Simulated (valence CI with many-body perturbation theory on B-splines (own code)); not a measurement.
## Forbidden lines of Rg62+

Calculated by relativistic CI+MBPT: three valence electrons over a frozen Dirac-Fock core [Kr] 4d10, radial functions for each j: 7 s, 7 p, 7 d, 7 f, 4 g, 2 h, with the one-electron correlation potential Σ1, the two-electron term Σ2, the three-electron term Σ3, Breit, model QED; selected CI, second order for the rest, scaled by the run's own slope (own B-spline code, finite nucleus).

The last digits are not significant, and no measured levels were compared; by estimate large intervals hold to a few tenths of a per cent, small ones and those within an open d or f shell to about a per cent. The list stops below the first excitations out of the core. Only levels of the ground parity were solved; by the run's estimate the other parity begins above the list, which can be wrong where configurations are misplaced. The start configuration was taken from a lighter ion of the sequence.

Lines 1 to 50 of 120 in falling wavelength, among levels below 2639600 cm⁻¹, chosen from the decays that carry over 1 % of a level's rate. Wavelengths and rates use the calculated energies. Electric multipoles are in the length gauge, E1 and E2 with the static RPA response of the core. S is in atomic units (e²a₀⁴ for E2 and M2, e²a₀⁶ for E3), for M1 in squared Bohr magnetons. Weak lines are less certain than strong ones. Lines between different terms over intervals too small for the method are left out, as are lines whose strength nearly cancels. The highest levels of a list are the least certain.

Levels are named by their leading jj configuration (3d3/2^4 stands for four electrons in 3d with j = 3/2), which in mixed levels can hold well under half, so a name can repeat and another be missing. Letters in brackets count levels of one name in rising energy.

| λ vac (nm) | Upper | Lower | Type | A (s⁻¹) | S (a.u.) |
| --- | --- | --- | --- | --- | --- |
| 289.4 | (4f5/2^2 4f7/2) J=9/2 [b] | (4f5/2^2 4f7/2) J=11/2 [b] | M1 | 2.49e+02 | 2.24e+00 |
| 277.7 | (4f5/2^2 4f7/2) J=15/2 | (4f5/2^2 4f7/2) J=13/2 | M1 | 3.00e+02 | 3.82e+00 |
| 186.4 | (4f5/2^3) J=5/2 | (4f5/2^3) J=3/2 | M1 | 3.68e+01 | 5.29e-02 |
| 171.4 | (4f5/2^2 4f7/2) J=9/2 [b] | (4f5/2^2 4f7/2) J=7/2 [b] | M1 | 1.81e+03 | 3.38e+00 |
| 146.5 | (4f5/2^2 4f7/2) J=11/2 [b] | (4f5/2^2 4f7/2) J=13/2 | M1 | 4.93e+02 | 6.90e-01 |
| 140.1 | (4f5/2^2 4f7/2) J=13/2 | (4f5/2^2 4f7/2) J=11/2 [a] | M1 | 3.97e+03 | 5.66e+00 |
| 100.5 | (4f5/2^2 4f7/2) J=11/2 [b] | (4f5/2^2 4f7/2) J=9/2 [a] | M1 | 1.15e+03 | 5.21e-01 |
| 78.55 | (4f5/2^2 4f7/2) J=7/2 [c] | (4f5/2^2 4f7/2) J=9/2 [b] | M1 | 3.35e+03 | 4.82e-01 |
| 74.62 | (4f5/2^2 4f7/2) J=9/2 [b] | (4f5/2^2 4f7/2) J=9/2 [a] | M1 | 2.11e+03 | 3.25e-01 |
| 74.13 | (4f5/2^3) J=5/2 | (4f5/2^3) J=9/2 | E2 | 3.86e+00 | 4.63e-03 |
| 71.62 | (4f5/2^2 4f7/2) J=11/2 [b] | (4f5/2^2 4f7/2) J=11/2 [a] | M1 | 1.30e+03 | 2.12e-01 |
| 60.54 | (4f5/2^2 4f7/2) J=7/2 [c] | (4f5/2^2 4f7/2) J=5/2 [b] | M1 | 1.85e+04 | 1.21e+00 |
| 57.80 | (4f5/2 4f7/2^2) J=7/2 [c] | (4f5/2 4f7/2^2) J=7/2 [a] | M1 | 6.18e+03 | 3.54e-01 |
| 57.41 | (4f5/2^2 4f7/2) J=9/2 [b] | (4f5/2^2 4f7/2) J=11/2 [a] | M1 | 4.92e+02 | 3.45e-02 |
| 56.71 | (4f5/2 4f7/2^2) J=5/2 [c] | (4f5/2 4f7/2^2) J=5/2 [b] | M1 | 1.05e+04 | 4.26e-01 |
| 53.86 | (4f5/2^2 4f7/2) J=7/2 [c] | (4f5/2^2 4f7/2) J=7/2 [b] | M1 | 2.53e+03 | 1.17e-01 |
| 52.67 | (4f5/2 4f7/2^2) J=5/2 [c] | (4f5/2 4f7/2^2) J=3/2 [b] | M1 | 2.95e+04 | 9.59e-01 |
| 48.48 | (4f5/2 4f7/2^2) J=5/2 [b] | (4f5/2^2 4f7/2) J=7/2 [c] | M1 | 1.49e+04 | 3.79e-01 |
| 45.01 | (4f5/2 4f7/2^2) J=7/2 [b] | (4f5/2^2 4f7/2) J=7/2 [c] | M1 | 1.12e+05 | 3.02e+00 |
| 44.42 | (4f5/2^2 4f7/2) J=7/2 [c] | (4f5/2^2 4f7/2) J=7/2 [a] | M1 | 1.09e+03 | 2.83e-02 |
| 43.77 | (4f5/2^2 4f7/2) J=7/2 [c] | (4f5/2^2 4f7/2) J=5/2 [a] | M1 | 1.04e+04 | 2.58e-01 |
| 40.69 | (4f7/2^3) J=15/2 | (4f5/2 4f7/2^2) J=17/2 | M1 | 1.86e+04 | 7.43e-01 |
| 39.34 | (4f5/2 4f7/2^2) J=9/2 [c] | (4f5/2^2 4f7/2) J=7/2 [c] | M1 | 2.86e+04 | 6.45e-01 |
| 38.05 | (4f5/2^2 4f7/2) J=5/2 [a] | (4f5/2^3) J=5/2 | M1 | 5.12e+04 | 6.28e-01 |
| 37.58 | (4f5/2^2 4f7/2) J=3/2 [a] | (4f5/2^3) J=5/2 | M1 | 3.31e+04 | 2.61e-01 |
| 37.57 | (4f5/2^2 4f7/2) J=7/2 [a] | (4f5/2^3) J=5/2 | M1 | 1.80e+04 | 2.83e-01 |
| 36.93 | (4f5/2 4f7/2^2) J=11/2 [a] | (4f5/2^2 4f7/2) J=11/2 [b] | M1 | 4.02e+04 | 9.01e-01 |
| 36.21 | (4f5/2 4f7/2^2) J=9/2 [b] | (4f5/2^2 4f7/2) J=9/2 [b] | M1 | 1.76e+05 | 3.10e+00 |
| 35.29 | (4f5/2 4f7/2^2) J=13/2 [a] | (4f5/2^2 4f7/2) J=13/2 | M1 | 1.34e+05 | 3.06e+00 |
| 35.08 | (4f5/2 4f7/2^2) J=7/2 [c] | (4f5/2^2 4f7/2) J=7/2 [c] | M1 | 1.35e+05 | 1.73e+00 |
| 34.76 | (4f5/2 4f7/2^2) J=3/2 [a] | (4f5/2^2 4f7/2) J=3/2 [b] | M1 | 2.29e+04 | 1.42e-01 |
| 34.60 | (4f5/2 4f7/2^2) J=3/2 [a] | (4f5/2^2 4f7/2) J=5/2 [b] | M1 | 6.62e+04 | 4.07e-01 |
| 33.60 | (4f5/2 4f7/2^2) J=11/2 [b] | (4f5/2^2 4f7/2) J=9/2 [b] | M1 | 1.33e+05 | 2.25e+00 |
| 33.59 | (4f5/2 4f7/2^2) J=7/2 [a] | (4f5/2^2 4f7/2) J=7/2 [b] | M1 | 8.73e+04 | 9.81e-01 |
| 33.14 | (4f5/2 4f7/2^2) J=15/2 | (4f5/2^2 4f7/2) J=15/2 | M1 | 3.21e+05 | 6.92e+00 |
| 32.72 | (4f5/2^2 4f7/2) J=7/2 [b] | (4f5/2^3) J=5/2 | M1 | 6.47e+05 | 6.72e+00 |
| 32.01 | (4f5/2 4f7/2^2) J=5/2 [a] | (4f5/2^2 4f7/2) J=3/2 [b] | M1 | 7.05e+04 | 5.15e-01 |
| 31.60 | (4f5/2^2 4f7/2) J=5/2 [a] | (4f5/2^3) J=3/2 | M1 | 4.86e+05 | 3.41e+00 |
| 31.36 | (4f7/2^3) J=9/2 | (4f5/2 4f7/2^2) J=9/2 [b] | M1 | 7.49e+04 | 8.57e-01 |
| 31.28 | (4f5/2^2 4f7/2) J=3/2 [a] | (4f5/2^3) J=3/2 | M1 | 4.73e+05 | 2.15e+00 |
| 31.16 | (4f7/2^3) J=15/2 | (4f5/2 4f7/2^2) J=15/2 | M1 | 3.97e+05 | 7.13e+00 |
| 31.05 | (4f5/2 4f7/2^2) J=9/2 [a] | (4f5/2^2 4f7/2) J=7/2 [a] | M1 | 2.73e+05 | 3.02e+00 |
| 30.80 | (4f5/2^2 4f7/2) J=11/2 [a] | (4f5/2^3) J=9/2 | M1 | 9.54e+05 | 1.24e+01 |
| 30.77 | (4f7/2^3) J=11/2 | (4f5/2 4f7/2^2) J=11/2 [b] | M1 | 3.05e+05 | 3.96e+00 |
| 30.66 | (4f5/2^2 4f7/2) J=5/2 [b] | (4f5/2^3) J=5/2 | M1 | 3.74e+05 | 2.40e+00 |
| 30.54 | (4f5/2^2 4f7/2) J=3/2 [b] | (4f5/2^3) J=5/2 | M1 | 2.11e+05 | 8.92e-01 |
| 30.10 | (4f5/2 4f7/2^2) J=11/2 [b] | (4f5/2^2 4f7/2) J=11/2 [b] | M1 | 3.86e+05 | 4.68e+00 |
| 30.04 | (4f5/2 4f7/2^2) J=1/2 | (4f5/2^2 4f7/2) J=3/2 [b] | M1 | 5.89e+05 | 1.18e+00 |
| 29.97 | (4f5/2 4f7/2^2) J=1/2 | (4f5/2^2 4f7/2) J=1/2 | M1 | 7.39e+04 | 1.48e-01 |
| 29.92 | (4f5/2 4f7/2^2) J=5/2 [a] | (4f5/2^2 4f7/2) J=7/2 [b] | M1 | 1.08e+05 | 6.44e-01 |

Timing: the calculation behind this took 42 s (wall time) on one thread of Intel Xeon at 2.3 GHz. The host was shared with other jobs.
